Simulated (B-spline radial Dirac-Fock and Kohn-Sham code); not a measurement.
Binding energies of Pa⁶⁸⁺

System: protactinium as Pa⁶⁸⁺, [Ar] 3d5; nuclear rms radius 5.6995 fm (A = 231).

The run's input, task.json:

```json
{"items": [{
  "Z": 91,
  "q": 68,
  "cfg": [[1, 0, 2], [2, 0, 2], [2, 1, 6], [3, 0, 2], [3, 1, 6], [3, 2, 5]],
  "A": 231,
  "rrms": 5.6995,
  "do": ["binding"]
}]}
```

Launch: `python xray_run.py task.json out`

The computed values come from a B-spline atomic structure program: relaxed Dirac-Fock hole states (ΔSCF) with Breit and QED corrections and a finite nucleus. Correlation and solid-state effects are left out. Energies are counted from the vacuum level.

All terms are in eV, carry their sign (relaxation lowers the binding energy) and add up to the binding energy; ⟨r⟩ is the mean radius of the orbital in the initial state.

| subshell | −ε (Koopmans) | relaxation | Gaunt | retardation | self-energy | vacuum polarisation | binding energy | ⟨r⟩ (bohr) |
| --- | --- | --- | --- | --- | --- | --- | --- | --- |
| K | 118540.9 | -49.05 | -510.77 | 48.96 | -327.04 | 80.37 | 117783.4 | 0.014 |
| L1 | 26260.1 | -14.62 | -62.62 | 4.74 | -53.83 | 12.69 | 26146.5 | 0.057 |
| L2 | 25502.1 | -18.74 | -102.93 | 9.15 | -4.73 | 1.46 | 25386.3 | 0.046 |
| L3 | 21832.4 | -14.60 | -65.15 | 15.02 | -5.22 | -0.34 | 21762.1 | 0.056 |
| M1 | 9920.9 | -2.10 | -14.96 | 1.39 | -13.85 | 3.23 | 9894.6 | 0.144 |
| M2 | 9599.3 | -2.68 | -24.14 | 2.18 | -1.75 | 0.44 | 9573.4 | 0.135 |
| M3 | 8667.1 | -1.96 | -15.48 | 3.92 | -1.70 | -0.09 | 8651.8 | 0.150 |
| M4,5 | 8129.3 | -2.72 | -9.13 | 1.54 | 0.30 | -0.10 | 8119.2 | 0.133 |

For the deepest level, K (1s), the Breit terms make up -0.392 % of the binding energy, QED -0.209 % and orbital relaxation -0.042 %.

Spin-orbit splittings: 2p 3624.2 eV, 3p 921.5 eV.

Going to the tabulated ground configuration of the next ion removes an electron from M4,5 (3d), computed at 8119.2 eV. NIST lists 8040 ± 50 eV as the ionisation energy of this species (theoretical), -79.21 eV from the computed value. Where a p, d or f shell is open in either ion the computed value averages over both j values and all terms, while the table refers to the lowest levels; that difference holds spin-orbit splitting (largest in heavy or highly charged ions), term energies where several electrons share open shells, and correlation, and it can reach 10 % or more.
